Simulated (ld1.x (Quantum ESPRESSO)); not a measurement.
B (Z = 5) PAW: all-electron and pseudo phase curves

* Element: boron (B)
* Generator: ld1.x (Quantum ESPRESSO) 7.5
* Type: PAW
* Functional: LDA (PZ)
* Relativity: scalar-relativistic
* Frozen core: [He]
* Valence charge: 3
* Reference configuration: 2s2 2p1
* Partial waves: 2s (bound): rcut 1.00, rcutus 1.35 bohr; 2s channel at -0.2 Ry: rcut 1.00, rcutus 1.35 bohr; 2p (bound): rcut 1.95, rcutus 2.60 bohr; 2p channel at 0.45 Ry: rcut 1.95, rcutus 2.60 bohr
* Local potential: all-electron potential smoothed inside 2.05 bohr (lloc = -2)
* Core correction: Bessel-smoothed model core inside 0.80 bohr
* Augmentation charge: BESSEL, radius 0.85 bohr

The phase is arctan(r·u′/u) with u = r·R(r), unwrapped; energies in Ry, scanned from -3 to 5 Ry. A pole is an energy at which the radial function vanishes at the test radius. The pseudo phase is shifted by a multiple of π to meet the all-electron one at the reference energy, and phase errors are pseudo minus all-electron; the curves can meet again beyond the range given. Levels narrower than the energy grid can be missing from the lists of poles.

```csv
channel,radius (bohr),reference energy (Ry),"poles, all-electron","poles, pseudo",unbroken range about the reference energy with phases within 0.05 rad,phase error 1 Ry above the reference energy (rad)
s,2.85,-0.69,"-0.27, 4.47","-0.27, 4.46",the whole range,-0.000
p,2.85,-0.27,"0.18, 4.10","0.18, 4.28",the whole range,+0.000
```

Phases in the p channel:

```
E (Ry)  all-electron  pseudo
 -3.00         1.358   1.358
 -2.76         1.347   1.347
 -2.52         1.335   1.335
 -2.28         1.321   1.321
 -2.04         1.303   1.303
 -1.80         1.280   1.280
 -1.56         1.251   1.251
 -1.32         1.210   1.210
 -1.08         1.145   1.145
 -0.84         1.028   1.028
 -0.60         0.737   0.737
 -0.36        -0.287  -0.287
 -0.12        -1.251  -1.251
  0.12        -1.532  -1.532
  0.36        -1.663  -1.663
  0.60        -1.756  -1.756
  0.84        -1.845  -1.845
  1.08        -1.955  -1.954
  1.32        -2.122  -2.120
  1.56        -2.435  -2.428
  1.80        -3.065  -3.041
  2.04        -3.789  -3.761
  2.28        -4.180  -4.160
  2.52        -4.372  -4.356
  2.76        -4.481  -4.467
  3.00        -4.551  -4.539
  3.24        -4.601  -4.589
  3.48        -4.640  -4.627
  3.72        -4.671  -4.658
  3.96        -4.698  -4.684
  4.20        -4.723  -4.706
  4.44        -4.745  -4.726
  4.68        -4.768  -4.745
  4.92        -4.791  -4.763
```

Cost: the calculation behind this took 0.73 s (wall time) on one thread (processor not recorded).
